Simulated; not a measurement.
An input meant for SiHBr3 (charge 0, singlet; atoms displaced at random, 0.03 Å in each coordinate).

```yaml
crystal:
  periodic: [false, false, false]
  atoms:
    - {symbol: Si, position_ang: [-0.016071, 0.021333, 0.122439]}
    - {symbol: H, position_ang: [0.043166, -0.072631, 1.658723]}
    - {symbol: Br, position_ang: [2.104374, 0.034813, -0.606962]}
    - {symbol: Br, position_ang: [-1.055499, 1.841808, -0.524891]}
    - {symbol: Br, position_ang: [-1.083632, -1.779619, -0.577769]}
basis:
  gaussian: {orbitals: pcseg-2, fitting: {mean_field: cc-pVTZ-jkfit}}
hamiltonian: {xc: {name: HF}}
correlation: {method: mp2, frozen_orbitals: {Si: 0}}
scf: {omitted_lower_state_checks: [starts]}
```

```sh
$ dft run in.yaml --threads 4 --pin off --events-out ev --progress --plain --max-ram 3916MiB
```

It prints (some lines left out):

```
Functional definition: HF
Error: "frozen_orbitals" has no count for H
```

In this input frozen orbitals are typed for one element alone, and the program wants a count for each (the count typed has to fit that element's core, too). The input was rejected before any iteration.

Cost: the calculation behind this (5 atoms in its input) lasted 0.1 s of wall time on 4 threads of Intel Xeon at 2.5 GHz. The host was shared, so the time is rough. The program was a development build.
